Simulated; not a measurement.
Og, configuration [Rn] 5f14 6d10 7s2 7p5.5 7d0.5 (fractional occupations, a model configuration). Calculated with a radial shooting solver on a logarithmic mesh with Libxc functionals: Dirac Kohn-Sham, LDA (Slater exchange, Perdew-Zunger correlation), spin-unpolarised, spherical densities, finite nucleus; open shells fill j = l - 1/2 first; Fermi nuclear charge, rms radius 6.14 fm (estimated from 0.836 A^(1/3) + 0.57 fm).

Unscreened Slater integrals over Kohn-Sham orbitals (cm^-1). Large and small components are both included. Empty in this configuration: 7d5/2.

F0(7d3/2,7d3/2): 20193
F2(7d3/2,7d3/2): 9045.2
F0(7d3/2,7p3/2): 28469
F2(7d3/2,7p3/2): 7528.2
G1(7d3/2,7p3/2): 6145.9
G3(7d3/2,7p3/2): 3704.1
F0(7d3/2,7p1/2): 29013
G1(7d3/2,7p1/2): 2161.4
F0(7d3/2,7s1/2): 29142
G2(7d3/2,7s1/2): 883.95
F0(7d3/2,7d5/2): 18885
F2(7d3/2,7d5/2): 8493.0
G2(7d3/2,7d5/2): 8452.9
G4(7d3/2,7d5/2): 5232.1
F0(7p3/2,7p3/2): 68758
F2(7p3/2,7p3/2): 37264
F0(7p3/2,7p1/2): 78175
G2(7p3/2,7p1/2): 32577
F0(7p3/2,7s1/2): 80986
G1(7p3/2,7s1/2): 32113
F0(7p3/2,7d5/2): 24948
F2(7p3/2,7d5/2): 5441.1
G1(7p3/2,7d5/2): 3734.2
G3(7p3/2,7d5/2): 2265.8
F0(7p1/2,7p1/2): 95457
F0(7p1/2,7s1/2): 101640
G1(7p1/2,7s1/2): 69138
F0(7p1/2,7d5/2): 25264
G3(7p1/2,7d5/2): 747.99
F0(7s1/2,7s1/2): 109550
F0(7s1/2,7d5/2): 25340
G2(7s1/2,7d5/2): 419.77
F0(7d5/2,7d5/2): 17830
F2(7d5/2,7d5/2): 8202.9
F4(7d5/2,7d5/2): 5103.2

Time and hardware: the run behind this took 0.22 s on one thread (processor not recorded).
